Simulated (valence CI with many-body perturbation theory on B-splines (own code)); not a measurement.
**Ac17+: E2, M1 decay**

Level of theory: valence CI with perturbative core correlation (CI+MBPT): four valence electrons over a frozen Dirac-Fock core [Xe] 4f14, a basis of 7 s, 7 p, 8 d, 6 f, 4 g, 1 h functions for each j, with the one-electron correlation potential Σ1 (screened to all orders), the two-electron term Σ2, the three-electron term Σ3, Breit, model QED; selected single and double excitations, second order for the rest, scaled by the run's own slope (own B-spline code, finite nucleus).

No measured spectrum was set against this ion. As an estimate, terms of the open shell hold to 2 to 4 % of their energy, and close levels can change places. Excitations out of the core, of the other parity, are not computed and may begin above about 68.6 eV (a cautious bound); beyond it only levels of the ground parity were kept, without lifetimes.

Lines 1 to 50 of 119 in falling wavelength, among levels below 553530 cm⁻¹, chosen from the decays that carry over 1 % of a level's rate. Wavelengths and rates use the calculated energies, so an error of 3000 cm⁻¹ moves a line at 18620 Å by 56 % and its rate by three times that or more. Electric multipoles are in the length gauge, E1 and E2 with the static RPA response of the core. Weak lines are less certain than strong ones. Lines between different terms over intervals too small for the method are left out, as are lines whose strength nearly cancels.

Levels are named by their leading jj configuration (3d3/2^4 stands for four electrons in 3d with j = 3/2), which in mixed levels can hold well under half, so a name can repeat and another be missing. Letters in brackets count levels of one name in rising energy.

```
λ vac (Å)                      Upper                      Lower  Type   A (s⁻¹)  Branch %
    18620        (5d3/2^3 5d5/2) J=3        (5d3/2^3 5d5/2) J=4    M1  1.66e+00      24.5
    16990      (5d3/2^2 5d5/2^2) J=6      (5d3/2^2 5d5/2^2) J=5    M1  1.63e+00      66.5
    15340        (5d3/2^3 5d5/2) J=3        (5d3/2^3 5d5/2) J=2    M1  5.08e+00      75.1
     5173      (5d3/2^2 5d5/2^2) J=1  (5d3/2^2 5d5/2^2) J=0 [a]    M1  9.49e+01       2.2
     5052        (5d3/2^3 5d5/2) J=2        (5d3/2^3 5d5/2) J=1    M1  1.90e+02      97.5
     4842  (5d3/2^2 5d5/2^2) J=4 [b]  (5d3/2^2 5d5/2^2) J=3 [a]    M1  6.90e+01       8.4
     4435  (5d3/2^2 5d5/2^2) J=2 [d]  (5d3/2^2 5d5/2^2) J=2 [c]    M1  8.35e+01      10.8
     4359  (5d3/2^2 5d5/2^2) J=4 [b]  (5d3/2^2 5d5/2^2) J=4 [a]    M1  1.19e+01       1.5
     4150    (5d3/2 5d5/2^3) J=3 [c]    (5d3/2 5d5/2^3) J=2 [a]    M1  9.89e+01       1.9
     3995    (5d3/2 5d5/2^3) J=3 [b]    (5d3/2 5d5/2^3) J=3 [a]    M1  7.73e+01       1.2
     3971  (5d3/2^2 5d5/2^2) J=2 [b]  (5d3/2^2 5d5/2^2) J=2 [a]    M1  9.98e+01       8.9
     3888  (5d3/2^2 5d5/2^2) J=4 [c]  (5d3/2^2 5d5/2^2) J=3 [b]    M1  5.57e+01       2.1
     3299    (5d3/2 5d5/2^3) J=1 [b]        (5d3/2 5d5/2^3) J=0    M1  1.92e+02       2.4
     2875  (5d3/2^2 5d5/2^2) J=0 [b]    (5d3/2 5d5/2^3) J=1 [a]    M1  2.46e+02       6.1
     2641  (5d3/2^2 5d5/2^2) J=4 [c]      (5d3/2^2 5d5/2^2) J=5    M1  6.77e+01       2.5
     2629    (5d3/2 5d5/2^3) J=1 [b]    (5d3/2 5d5/2^3) J=1 [a]    M1  1.05e+02       1.3
     2403  (5d3/2^2 5d5/2^2) J=4 [a]        (5d3/2^3 5d5/2) J=3    M1  3.76e+02      12.1
     2373  (5d3/2^2 5d5/2^2) J=2 [d]  (5d3/2^2 5d5/2^2) J=2 [b]    M1  1.39e+02      18.0
     2299    (5d3/2 5d5/2^3) J=3 [a]  (5d3/2^2 5d5/2^2) J=4 [b]    M1  2.80e+02       2.8
     2280  (5d3/2^2 5d5/2^2) J=2 [d]  (5d3/2^2 5d5/2^2) J=3 [b]    M1  7.43e+01       9.7
     2278  (5d3/2^2 5d5/2^2) J=3 [a]        (5d3/2^3 5d5/2) J=3    M1  1.84e+03      55.6
     2251    (5d3/2 5d5/2^3) J=2 [a]  (5d3/2^2 5d5/2^2) J=2 [c]    M1  4.01e+02       4.6
     2234  (5d3/2^2 5d5/2^2) J=2 [c]  (5d3/2^2 5d5/2^2) J=2 [a]    M1  1.88e+02       2.9
     2207    (5d3/2 5d5/2^3) J=3 [c]    (5d3/2 5d5/2^3) J=4 [a]    M1  2.74e+02       5.3
     2185    (5d3/2 5d5/2^3) J=1 [b]  (5d3/2^2 5d5/2^2) J=2 [d]    M1  1.16e+03      14.4
     2175  (5d3/2^2 5d5/2^2) J=4 [c]  (5d3/2^2 5d5/2^2) J=3 [a]    M1  6.74e+01       2.5
     2175    (5d3/2 5d5/2^3) J=3 [c]  (5d3/2^2 5d5/2^2) J=2 [d]    M1  2.25e+02       4.4
     2168    (5d3/2 5d5/2^3) J=2 [b]    (5d3/2 5d5/2^3) J=1 [a]    M1  1.39e+02       2.2
     2128  (5d3/2^2 5d5/2^2) J=4 [a]        (5d3/2^3 5d5/2) J=4    M1  2.74e+03      87.9
     2117  (5d3/2^2 5d5/2^2) J=2 [a]        (5d3/2^3 5d5/2) J=2    M1  1.13e+03      18.3
     2106        (5d3/2^3 5d5/2) J=1              (5d3/2^4) J=0    M1  2.97e+03     100.0
     2100    (5d3/2 5d5/2^3) J=3 [b]  (5d3/2^2 5d5/2^2) J=2 [c]    M1  8.67e+01       1.4
     2072  (5d3/2^2 5d5/2^2) J=4 [c]  (5d3/2^2 5d5/2^2) J=4 [a]    M1  9.80e+02      36.5
     2006    (5d3/2 5d5/2^3) J=1 [a]  (5d3/2^2 5d5/2^2) J=2 [b]    M1  4.93e+02       3.8
     1983  (5d3/2^2 5d5/2^2) J=3 [a]        (5d3/2^3 5d5/2) J=2    M1  1.47e+03      44.3
     1930  (5d3/2^2 5d5/2^2) J=2 [d]      (5d3/2^2 5d5/2^2) J=1    M1  7.92e+00       1.0
     1897        (5d3/2 5d5/2^3) J=5  (5d3/2^2 5d5/2^2) J=4 [b]    M1  1.63e+03      35.0
     1858    (5d3/2 5d5/2^3) J=2 [b]    (5d3/2 5d5/2^3) J=3 [a]    M1  3.93e+02       6.3
     1857    (5d3/2 5d5/2^3) J=2 [b]  (5d3/2^2 5d5/2^2) J=2 [d]    M1  2.16e+02       3.5
     1764    (5d3/2 5d5/2^3) J=4 [a]      (5d3/2^2 5d5/2^2) J=5    M1  3.53e+02       4.5
     1743      (5d3/2^2 5d5/2^2) J=5        (5d3/2^3 5d5/2) J=4    M1  1.77e+03      99.4
     1684        (5d3/2 5d5/2^3) J=5      (5d3/2^2 5d5/2^2) J=6    M1  9.02e+02      19.4
     1680    (5d3/2 5d5/2^3) J=1 [a]      (5d3/2^2 5d5/2^2) J=1    M1  2.35e+03      18.1
     1617        (5d3/2 5d5/2^3) J=6      (5d3/2^2 5d5/2^2) J=6    M1  1.86e+03      44.5
     1594      (5d3/2^2 5d5/2^2) J=1        (5d3/2^3 5d5/2) J=2    M1  4.12e+03      95.9
     1582  (5d3/2^2 5d5/2^2) J=0 [a]        (5d3/2^3 5d5/2) J=1    M1  1.01e+04     100.0
     1581      (5d3/2^2 5d5/2^2) J=6        (5d3/2^3 5d5/2) J=4    E2  8.19e-01      33.5
     1562    (5d3/2 5d5/2^3) J=2 [a]  (5d3/2^2 5d5/2^2) J=2 [b]    M1  1.80e+03      20.5
     1559  (5d3/2^2 5d5/2^2) J=2 [d]  (5d3/2^2 5d5/2^2) J=3 [a]    M1  4.38e+01       5.7
     1559    (5d3/2 5d5/2^3) J=3 [c]  (5d3/2^2 5d5/2^2) J=4 [c]    M1  1.98e+03      38.6
```

The run behind this needed 5.2 min on one thread of Intel Xeon at 2.3 GHz. The host was shared with other jobs.
